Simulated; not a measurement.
Reaction (formal exchange of groups at the Si–O bond): `[SiH3]O[SiH](Br)O[SiH3]` + `C=[N][GaH][CH3]` → `[CH3][GaH]/[N]=C\[SiH3]` + `O[SiH](Br)O[SiH3]`

Calculated with an electronic-structure code (gas phase, PBE0-D4/def2-TZVP geometries, no zero-point term in ΔE). CCSD(T)/CBS adds triple-zeta CCSD(T) − MP2 to the extrapolated MP2 energy (def2 sets, frozen cores). Functionals use def2-TZVPP. For Br, Ga outer-core shells are correlated without core-valence functions, which leaves a few kJ/mol of doubt a bond. Scalar relativity is left out up to krypton. One conformer a species, not always the lowest.

`[SiH3]O[SiH](Br)O[SiH3]`:

Cartesian coordinates in Å:
```
Si 1.686 1.706 -0.665
O 0.739 1.242 0.598
Si -0.690 0.613 1.007
Br -2.219 1.318 -0.447
O -0.654 -1.000 0.973
Si -0.884 -2.323 0.021
H 1.139 2.942 -1.276
H 3.043 1.960 -0.130
H 1.737 0.626 -1.683
H -1.059 1.069 2.352
H -2.327 -2.478 -0.285
H -0.394 -3.499 0.776
H -0.118 -2.177 -1.242
```

`C=[N][GaH][CH3]`:

```xyz
10

C    -0.584    2.256   -0.443
N    -0.741    1.051   -0.177
Ga   -0.518   -0.742   -0.367
C     0.914   -1.569    0.683
H    -1.066    3.044    0.156
H     0.031    2.624   -1.280
H    -1.616   -1.447   -1.224
H     0.502   -2.288    1.393
H     1.598   -2.114    0.027
H     1.481   -0.816    1.232
```

`[CH3][GaH]/[N]=C\[SiH3]`:

Z-matrix (Å, degrees):
```
C
Ga 1 1.959
H 1 1.090 2 111.0
H 1 1.093 2 110.0 3 120.3
H 1 1.092 2 110.7 3 -121.1
N 2 1.827 1 116.5 3 2.2
H 2 1.561 1 128.4 3 172.2
C 6 1.252 2 151.1 1 -92.8
Si 8 1.900 6 123.7 2 -1.4
H 8 1.107 6 118.8 2 178.7
H 9 1.487 8 107.3 6 0.6
H 9 1.489 8 110.7 6 120.9
H 9 1.489 8 110.8 6 -119.7
```

`O[SiH](Br)O[SiH3]`:

```xyz
10

O     1.398    1.943    0.639
Si    0.996    0.796   -0.437
Br    2.326   -0.974   -0.185
O    -0.527    0.287   -0.261
Si   -1.501   -1.003    0.045
H     1.508    1.704    1.560
H     1.197    1.375   -1.770
H    -1.260   -1.502    1.422
H    -1.236   -2.088   -0.932
H    -2.901   -0.537   -0.081
```

| level | ΔE (kcal/mol) | difference from CCSD(T)/CBS |
| --- | --- | --- |
| PBE-D4 | 22.7 | -4.7 |
| ωB97X-V | 27.4 | 0.0 |
| ωB97M-V | 27.1 | -0.3 |
| B2PLYP | 27.6 | 0.2 |
| PBE0 | 24.7 | -2.7 |
| SCS-MP2/def2-TZVPP | 29.0 | 1.6 |
| CCSD(T)/def2-TZVPP | 27.3 | -0.1 |
| HF/def2-QZVPP | 33.5 | 6.1 |
| SCS-MP2/def2-QZVPP | 29.2 | 1.8 |
| HF/CBS(def2) | 33.6 | 6.2 |
| CCSD(T)/CBS | 27.4 | 0 |

Largest T1 diagnostic among the species: 0.015.

In def2-TZVPP, CCSD(T) changes the Hartree–Fock value by −5.7 kcal/mol (the triples alone add −1.1 kcal/mol) and MP2 changes it by −5.0 kcal/mol. From PBE to PBE0 (25 % exact exchange), in def2-TZVPP and without D4, ΔE moves by +2.3 kcal/mol.

CCSD(T)/CBS has its own doubt, a few kJ/mol and more with outer-core shells, so smaller differences from it don't rank the levels.

Wall-clock times of runs on species here (10 to 13 atoms): PBE-D4/def2-TZVPP single point (4 runs), 1.9 to 3.2 s each on 2 to 4 threads, plus one NVIDIA H100 GPU for 2 of the runs; wB97X-V/def2-TZVPP single point (4 runs), 3.3 to 8 s each on 2 to 4 threads, plus one NVIDIA H100 GPU for 2 of the runs; wB97M-V/def2-TZVPP single point (4 runs), 3.8 to 12 s each on 2 to 4 threads, plus one NVIDIA H100 GPU for 2 of the runs; MP2/def2-QZVPP single point (4 runs), 5.5 to 24 s each on 2 to 4 threads, plus one NVIDIA H100 GPU for 2 of the runs; CCSD(T)/def2-TZVPP single point (4 runs), 5.5 s to 3.7 min each on 2 to 4 threads, plus one NVIDIA H100 GPU for 2 of the runs; PBE0-D4/def2-TZVP vibrational analysis, 3 min on 4 threads. They ran on various AMD EPYC and Arm Neoverse processors. The hosts and some GPUs were shared, so the times are rough. The program was a development build.
